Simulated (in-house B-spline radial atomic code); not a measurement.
Configurations of the polonium ion Po³⁺, with energies counted from [Xe] 4f14 5d10 6s2 6p1. Level of theory: Dirac-Hartree-Fock, average of configuration, Fermi nucleus of rms radius 5.5628 fm; calculated with an all-electron radial atomic-structure program (B-spline basis). Energies include first-order Breit, QED and recoil terms.

Occupations are held fixed; configurations that lie above the ionisation limit could autoionise.

```csv
configuration,E - E(ref) (eV),highest orbital,its <r> (bohr)
[Xe] 4f14 5d10 6s2 7d1,22.845,7d5/2,6.546
[Xe] 4f14 5d9 6s2 6p2,33.447,6p3/2,2.373
[Xe] 4f14 5d10 6s1 6p1 6f1,36.81,6f7/2,6.389
[Xe] 4f14 5d10 6s1 6p1 8d1,39.288,8d5/2,10.19
[Xe] 4f14 5d10 6s1 6p1 8g1,43.452,8g7/2,21.33
[Xe] 4f14 5d10 6s1 6p1 9g1,44.17,9g7/2,27.68
[Xe] 4f14 5d9 6s2 6p1 7s1,48.693,7s1/2,4.059
[Xe] 4f14 5d9 6s2 6p1 8f1,64.489,8f7/2,14.62
[Xe] 4f13 5d10 6s2 6p1 9s1,210.89,9s1/2,10.5
```

Task: Order these further configurations by energy, lowest first.
A. [Xe] 4f13 5d10 6s2 6p1 8d1
B. [Xe] 4f13 5d10 6s2 6p1 6g1
C. [Xe] 4f14 5d9 6s2 6p1 6f1
D. [Kr] 4d9 4f14 5s2 5p6 5d10 6s2 6p2
E. [Kr] 4d9 4f14 5s2 5p6 5d10 6s2 6p1 8f1

Result: C (59.214 eV), A (211.03 eV), B (212.64 eV), D (486.34 eV), E (517.71 eV).

Task: How far above the reference does [Kr] 4d9 4f14 5s2 5p6 5d10 6s2 6p1 6f1 lie?

Result: 512.36 eV; its least bound orbital is 6f7/2 with <r> = 6.13 bohr.

Task: How far above the reference does [Xe] 4f14 5d9 6s2 6p1 10f1 lie?

Result: 66.564 eV; its least bound orbital is 10f7/2 with <r> = 25.97 bohr.

Task: How far above the reference does [Xe] 4f14 5d10 6s2 8s1 lie?

Result: 22.568 eV; its least bound orbital is 8s1/2 with <r> = 7.047 bohr.

Run times: 20 timed runs behind this took 1.3 to 3.8 s of wall time each (median 1.5 s), on one thread (processor not recorded).
